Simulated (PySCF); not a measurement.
Species: B(THF)H3, C4H11BO.
Z-matrix (Å and degrees, PBE0-D3(BJ)/def2-SVP geometry), rows numbered from 1:
```
B 
O   1  1.6165
C   2  1.4367  1  117.54
C   3  1.5127  2  103.45  1  -164.05
C   4  1.5273  3  101.66  2    37.87
C   2  1.4454  1  117.57  3  -136.81
H   3  1.0971  2  107.28  1    73.32
H   3  1.1030  2  108.35  1   -44.38
H   4  1.0988  3  112.39  2   159.35
H   4  1.1016  3  110.42  2   -79.91
H   5  1.1009  4  109.99  3    80.18
H   5  1.0987  4  113.46  3  -159.00
H   6  1.0981  2  107.82  1    18.13
H   6  1.0998  2  106.88  1   -99.20
H   1  1.2210  2  103.88  3   -49.79
H   1  1.2209  2  104.02  3  -169.85
H   1  1.2293  2  104.35  3    70.22
```

Method: TDDFT wB97X-D/def2-SVPD, vertical, gas phase, core orbitals frozen in the response (PySCF).

**Question.** List the vertical singlet excitations with oscillator strengths and describe the spectrum.

**Answer.** 

| state | E (eV) | λ (nm) | f | main configurations (H = HOMO, L = LUMO) |
| --- | --- | --- | --- | --- |
| S1 | 7.53 | 164.6 | 0.071 | H→L (64%), H→L+4 (19%), H→L+1 (9%) |
| S2 | 7.96 | 155.9 | 0.041 | H-1→L (58%), H-1→L+4 (19%), H-1→L+1 (15%) |
| S3 | 8.09 | 153.2 | 0.030 | H→L+4 (42%), H→L+1 (40%) |
| S4 | 8.43 | 147.1 | 0.035 | H-1→L+4 (40%), H-1→L+1 (39%), H-1→L+5 (11%) |
| S5 | 8.52 | 145.5 | 0.012 | H→L+4 (20%), H→L+1 (19%), H-2→L (17%) |
| S6 | 8.66 | 143.2 | 0.0051 | H→L+3 (67%), H→L+5 (8%) |
| S7 | 8.74 | 141.9 | 0.0066 | H→L+2 (62%), H→L+6 (15%) |
| S8 | 9.00 | 137.8 | 0.030 | H-1→L (26%), H-1→L+4 (19%), H-1→L+1 (16%) |
| S9 | 9.03 | 137.3 | 0.0087 | H-2→L (35%), H-2→L+4 (14%), H→L+5 (13%) |
| S10 | 9.13 | 135.8 | 0.0031 | H→L+5 (21%), H-2→L (16%), H-1→L+3 (14%) |

Triplets (Tamm–Dancoff): T1 7.39 eV, H→L (50%), H→L+4 (35%); T2 7.81 eV, H-1→L (45%), H-1→L+4 (33%), H-1→L+1 (8%); T3 7.84 eV, H→L+1 (38%), H→L+4 (31%), H→L (12%); T4 8.17 eV, H-1→L+1 (41%), H-1→L+4 (27%), H-1→L+5 (11%).

The lowest singlet lies at 7.53 eV (165 nm, vacuum ultraviolet) and is of moderate strength; its leading configuration is HOMO→LUMO (64%). The lowest level is also the most intense of those listed (f = 0.071). Löwdin shares by element: HOMO hydrogen 36% or more, boron 35%, oxygen 17%; LUMO carbon 27% or more, boron 9%, hydrogen 8% or more (atoms not listed hold the other 56%). Orbital energies (eV): HOMO-3 -12.09, HOMO-2 -11.17, HOMO-1 -9.77, HOMO -9.44, LUMO 1.93, LUMO+1 2.68, LUMO+2 2.71. The oscillator strengths of these states sum to 0.243; summed over the whole spectrum of an exact calculation they would give the number of electrons, 48 (Thomas–Reiche–Kuhn). Of the 10 states listed, 6 reach f = 0.01 and none stays under 0.0005. No computed singlet lies in the visible range (380 to 750 nm); the lowest, at 165 nm, stands 4.27 eV above its violet end (3.26 eV). Singlets were solved by full linear response, triplets in the Tamm–Dancoff approximation.

Time: 83 s (with the writing of density and orbital grids); peak memory 0.93 GiB. Hardware: one thread, AMD EPYC (x86_64), shared host with 64 logical CPUs at a one-minute load of 61.

One conformer stands for the species.
